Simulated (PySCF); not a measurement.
diphosphane (H₄P₂), singlet, geometry from GFN2-xTB, atoms displaced at random by about 0.03 Å a coordinate.

Input for PySCF:
```python
from pyscf import gto, scf, dft

mol = gto.Mole()
mol.atom = '''
    P    -0.941800   -0.471610   -0.012080
    P     1.003242    0.558746   -0.008735
    H    -1.477875    0.270980    0.889465
    H    -1.430080    0.317177   -1.027453
    H     1.515306   -0.323001    0.999366
    H     1.565679   -0.277932   -0.961187
'''
mol.basis = '6-31g'
mol.charge = 0
mol.spin = 0
mol.verbose = 3
mol.build()

mf = dft.RKS(mol)
mf.xc = 'pbe'
mf.kernel()
g = mf.nuc_grad_method()
grad = g.kernel()
```

### Question
What does this run give for the number of basis functions, HOMO energy, dipole moment, total energy, Mulliken (on the basis functions themselves) charges in atom order, nuclear repulsion energy?

### Answer

```yaml
number_of_basis_functions: 34
HOMO energy: -5.59 eV
dipole_moment: 0.22 D
total_energy: -684.6383 Eh
Mulliken (on the basis functions themselves) charges in atom order: P1 -0.08, P2 -0.06, H3 0.04, H4 0.03, H5 0.03, H6 0.04
nuclear_repulsion_energy: 90.4075 Eh
```
